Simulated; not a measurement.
Pu LXXVIII, 17 electrons, occupied as [Ne] 3s2 3p5.

All-electron calculation, scalar-relativistic Kohn-Sham, exchange-only LDA, spin-polarised, spherical densities, point nucleus; open shells are filled with parallel spins first (spin-orbit coupling, left out, can overturn this in heavy ions). Program: a radial shooting solver on a logarithmic mesh with Libxc functionals.

Energy parts (eV):
| part | energy |
|---|---|
| total | -598593.56 |
| kinetic | 744870.86 |
| electron-nucleus | -1388570.35 |
| Hartree | 51064.02 |
| exchange | -5958.09 |

Orbitals (lengths in bohr, moments of r in powers of bohr; r(90%) holds 90 % of the orbital's charge):
| orbital | occ. | eigenvalue (eV) | <1/r> | r(90%) |
|---|---|---|---|---|
| 1s up | 1 | -129285.6 | 128.0 | 0.0245 |
| 1s down | 1 | -129280.1 | 128.0 | 0.0245 |
| 2s up | 1 | -29815.98 | 30.40 | 0.0859 |
| 2s down | 1 | -29811.50 | 30.40 | 0.0859 |
| 2p up | 3 | -25777.09 | 25.03 | 0.0840 |
| 2p down | 3 | -25771.50 | 25.03 | 0.0840 |
| 3s up | 1 | -11785.02 | 11.92 | 0.197 |
| 3s down | 1 | -11772.58 | 11.92 | 0.197 |
| 3p up | 3 | -10628.76 | 10.42 | 0.204 |
| 3p down | 2 | -10616.37 | 10.41 | 0.204 |
| 3d up | 0 | -9851.831 | 9.645 | 0.186 |
| 3d down | 0 | -9840.851 | 9.647 | 0.186 |
| 4s up | 0 | -6187.837 | 6.191 | 0.360 |
| 4s down | 0 | -6182.570 | 6.186 | 0.360 |

The highest occupied level is 3p down at -10616.4 eV. Summed over all electrons, <r^2> = 0.1776 bohr^2, which gives a Langevin (diamagnetic) susceptibility term of -0.141 x 10^-6 cm^3/mol. Spin moment in Bohr magnetons: 1. The density falls to 0.001 e/bohr^3 at r = 0.45 bohr.

Run time: the calculation behind this took 0.15 s of wall time on one thread (processor not recorded).
